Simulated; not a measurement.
Reactions of BBrFH3OSi, SMILES `O[SiH2]B(F)Br`.

Isolated molecules relaxed with PBE0-D4/def2-TZVP; ΔE leaves out vibrations. CBS: MP2 limit from def2 TZ/QZ plus the TZ coupled-cluster correction, frozen cores. This one scheme is used for every species, atoms too. No spin–orbit coupling; open shells (•) take unrestricted orbitals. Spin–orbit coupling would lower the free atoms: a little for B, F, O, Si; clearly for Br. Bonds to Br are less sure, by a few kJ/mol each and by 10 to 20 or more in all where they break to atoms, as the def2 sets lack core-valence functions. Scalar relativity is left out up to krypton. Each species was taken in one conformer, which may not be the lowest.

**Question.** Order these by ΔE at CCSD(T)/CBS, lowest first. (Best estimate.)
A. `O[SiH2]B(F)Br` + `C[SiH2]N` → `C[SiH2]N[SiH2]O` + `FBBr`
B. `O[SiH2]B(F)Br` + H₂ → `FBBr` + `O[SiH3]`
C. `O[SiH2]B(F)Br` + HBr → `FB(Br)Br` + `O[SiH3]`
D. `O[SiH2]B(F)Br` + H–F → `O[SiH2]B(F)F` + HBr
E. `O[SiH2]B(F)Br` → `FBBr` + `O[SiH]`
F. `O[SiH2]B(F)Br` + H₂O → `O[SiH2]B(O)F` + HBr
G. `O[SiH2]B(F)Br` + `CO[SiH](O)O` → `CO[SiH](O)O[SiH2]O` + `FBBr`
H. `O[SiH2]B(F)Br` → B• + Br• + F• + 3 H• + O• + Si•

**Answer.** G (-156.4 kJ/mol), A (-102.1 kJ/mol), C (-85.4 kJ/mol), D (-62.2 kJ/mol), F (-53.1 kJ/mol), B (-38.9 kJ/mol), E (+162.4 kJ/mol), H (+2888.1 kJ/mol).

Largest T1 diagnostic: 0.016, for `O[SiH]`.

Wall times of runs on species here (2 to 15 atoms): PBE0-D4/def2-TZVP relaxation (15 runs), 0.15 to 56 s each on 2 to 4 threads, plus one NVIDIA H100 GPU for 2 of the runs; PBE0-D4/def2-TZVP vibrational analysis (13 runs), 0.15 s to 2.6 min each on 2 to 4 threads. They ran on various AMD EPYC, Arm Neoverse and Intel Xeon processors (where recorded). Some hosts and some GPUs were shared with other jobs. The program was a development build.
